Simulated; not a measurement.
Isolated molecules relaxed with PBE0-D4/def2-TZVP; ΔE leaves out vibrations. CBS: MP2 limit from def2 TZ/QZ plus the TZ coupled-cluster correction, frozen cores. Functionals use def2-TZVPP. B3LYP here is the variant with VWN-RPA as its local correlation; programs differ in this. Each species was taken in one conformer, which may not be the lowest.

Consider the redistribution: `OC1(F)NB1[SiH3]` + `[SiH3]B1C[SiH2]1` → `OC1(F)BN1` + `[SiH3]B1C[SiH]1[SiH3]`.

`OC1(F)NB1[SiH3]`:

```xyz
11

O     2.151    0.651   -0.934
C     1.252    0.630    0.102
F     1.935    0.777    1.293
N     0.124    1.437   -0.040
B    -0.216    0.118    0.078
Si   -1.699   -1.209    0.126
H     2.720   -0.120   -0.855
H    -0.061    2.416   -0.193
H    -1.482   -2.225   -0.939
H    -1.695   -1.900    1.443
H    -3.029   -0.576   -0.080
```

`[SiH3]B1C[SiH2]1`:

Z-matrix (Å, degrees):
```
Si
B 1 1.987
H 1 1.490 2 110.4
H 1 1.491 2 113.8 3 121.8
H 1 1.490 2 108.9 3 -117.8
C 2 1.486 1 135.0 3 -104.1
Si 2 1.905 1 136.3 3 11.3
H 6 1.095 2 124.8 1 -157.9
H 6 1.089 2 122.9 1 5.6
H 7 1.480 2 126.7 1 156.0
H 7 1.486 2 122.3 1 -29.2
```

`OC1(F)BN1`:

Z-matrix (Å, degrees):
```
C
F 1 1.380
B 1 1.539 2 122.1
O 1 1.366 2 108.8 3 160.6
N 1 1.419 2 113.7 3 -61.9
H 3 1.182 1 157.9 2 81.8
H 4 0.965 1 108.6 2 42.9
H 5 1.008 1 137.9 2 -66.3
```

`[SiH3]B1C[SiH]1[SiH3]`:

Z-matrix (Å, degrees):
```
Si
B 1 1.987
H 1 1.490 2 110.7
H 1 1.491 2 114.0 3 122.4
H 1 1.491 2 108.1 3 -117.6
C 2 1.489 1 136.9 3 -108.1
Si 2 1.919 1 136.2 3 9.7
H 6 1.093 2 123.6 1 -149.5
H 6 1.089 2 122.8 1 9.7
Si 7 2.322 2 129.2 1 152.5
H 7 1.491 2 117.0 1 -30.9
H 10 1.488 7 107.8 2 6.1
H 10 1.487 7 110.2 2 -113.2
H 10 1.488 7 111.8 2 126.0
```

(1) Is it downhill or uphill in electronic energy at CCSD(T)/CBS, and by how much? (An estimate is asked.)

(2) What do these levels give: PBE0-D4, B3LYP-D4, ωB97M-V, PBE, MP2/def2-QZVPP, SCS-MP2/def2-QZVPP? (Best estimate.)

Largest T1 diagnostic among the species: 0.015.

Results:

(1) The calculation gave: Downhill: ΔE = -0.14 eV.

(2) Computed: PBE0-D4 -0.17, B3LYP-D4 -0.14, ωB97M-V -0.12, PBE -0.15, MP2/def2-QZVPP -0.14, SCS-MP2/def2-QZVPP -0.12 eV.

In def2-TZVPP, CCSD(T) changes the Hartree–Fock value by −0.03 eV (the triples alone add −0.01 eV) and MP2 changes it by −0.04 eV. The D4 term adds −0.04 eV with B3LYP and −0.02 eV with PBE0; it sums over pairs of atoms, weighted by their polarisabilities, and B3LYP, whose exchange is more repulsive, gets the larger term.

Wall-clock times of runs on species here (8 to 14 atoms): PBE0-D4/def2-TZVPP single point (4 runs), 2.2 to 4.2 s each; B3LYP-D4/def2-TZVPP single point (4 runs), 3.2 to 6.5 s each; wB97M-V/def2-TZVPP single point (4 runs), 8.5 to 16 s each; MP2/def2-QZVPP single point (4 runs), 15 to 30 s each; PBE0-D4/def2-TZVP vibrational analysis (3 runs), 90 s to 3.6 min each; CCSD(T)/def2-TZVPP single point (4 runs), 74 s to 13 min each. They ran on 2 to 4 threads of Arm Neoverse V2 or virtual AMD Turin. The hosts were shared with other jobs. The program was a development build.
